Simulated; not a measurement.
Input (RI-MP2/def2-TZVPPD):
A basis named .json is the Basis Set Exchange file of that set.

Input:
```yaml
crystal:
  periodic: [false, false, false]
  atoms:
    - {symbol: Ti, position_ang: [0.05778449, -0.02281639, -0.01530424]}
    - {symbol: O, position_ang: [1.56338474, -0.61730750, -0.41406301]}
    - {symbol: F, position_ang: [-0.65315355, -0.40418289, 1.67996416]}
    - {symbol: F, position_ang: [-0.87777274, 1.00867407, -1.27449778]}
basis:
  gaussian:
    orbitals: def2-TZVPPD.json
    fitting: {mean_field: def2-universal-jkfit, correlation: def2-TZVPPD-RIFIT.json}
total_charge: -1
magnetization: {spin_polarized: true, initial_magnetization: 1}
correlation: {method: mp2, electrons: outside_noble_gas}
```

Output:

```
Functional definition: HF
integrals: 0.15 GiB planned
495 factors; integrals over basis functions are off by at most 1.6e0 eV
501 factors; integrals over basis functions are off by at most 1.4e2 eV
mean field: 0.60 GiB planned
mean field evaluation 1: about -30534.6795 eV, gradient 4.3e1 eV
mean field evaluation 2: about -30505.7038 eV, gradient 1.1e2 eV
mean field evaluation 4: about -30544.1164 eV, gradient 4.6e0 eV
mean field evaluation 8: about -30544.7969 eV, gradient 7.8e-1 eV
mean field evaluation 16: about -30544.8078 eV, gradient 6.9e-2 eV
mean field evaluation 32: about -30544.8075 eV, gradient 2.8e-1 eV
mean field -30544.80954886 eV, -1122.5010469051 hartree, gradient 3.1e-6 eV, S^2 0.762961; 5 other end points of the search recorded, 0 dependent functions left out
12 core orbitals not correlated
reference -30544.80954886 eV, -1122.5010469051 hartree; 13, 12 occupied and 162, 163 virtual orbitals, 501 factors
second order -24.55283312 eV of doubles, -0.00000000 eV of singles
Total energy: -30569.36238198 eV, -1123.4033468799 hartree
```

The spin state was set by rule; other spins were not relaxed.
